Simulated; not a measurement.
Calculated with an electronic-structure code (gas phase, PBE0-D4/def2-TZVP geometries, no zero-point term in ΔE). CCSD(T)/CBS is the MP2 limit (def2-TZVPP, def2-QZVPP) plus CCSD(T) − MP2 in def2-TZVPP, frozen cores. This one scheme is used for every species. Functionals use def2-TZVPP. B3LYP here is the variant with VWN-RPA as its local correlation; programs differ in this. def2 core potentials past Kr. For Sn outer-core shells are correlated without core-valence functions, which leaves a few kJ/mol of doubt a bond. One conformer a species, not always the lowest.

`[CH3][SnH2][SiH3]` + `BC(=N)F` → `[BH2][SnH]([CH3])[SiH3]` + `N=CF`  (formal exchange of groups at the Sn–H bond)

Is it downhill or uphill in electronic energy at CCSD(T)/CBS, and by how much? (Estimate.)

The program gave: Uphill: ΔE = +10.7 kJ/mol.

What do these levels give: PBE-D4, PBE0-D4, B3LYP-D4, ωB97X-V, B2PLYP, r2SCAN, PBE0, HF/def2-TZVPP, MP2/def2-TZVPP, SCS-MP2/def2-TZVPP, MP2/def2-QZVPP, SCS-MP2/def2-QZVPP? (An estimate is asked.)

Computed: PBE-D4 15.1, PBE0-D4 13.2, B3LYP-D4 17.9, ωB97X-V 17.2, B2PLYP 17.2, r2SCAN 18.0, PBE0 14.5, HF/def2-TZVPP 19.2, MP2/def2-TZVPP 9.5, SCS-MP2/def2-TZVPP 12.2, MP2/def2-QZVPP 8.8, SCS-MP2/def2-QZVPP 11.7 kJ/mol.

Largest T1 diagnostic among the species: 0.014.

In def2-TZVPP, CCSD(T) changes the Hartree–Fock value by −7.2 kJ/mol (the triples alone add +0.3 kJ/mol) and MP2 changes it by −9.7 kJ/mol.

Wall times of runs on species here (5 to 13 atoms): PBE-D4/def2-TZVPP single point (4 runs), 0.8 to 2.5 s each on 2 to 4 threads; CCSD(T)/def2-QZVPP single point, 5.7 min on 2 threads. They ran on various Arm Neoverse and Intel Xeon processors (where recorded). Some hosts were shared, so the times are rough. The program was a development build.
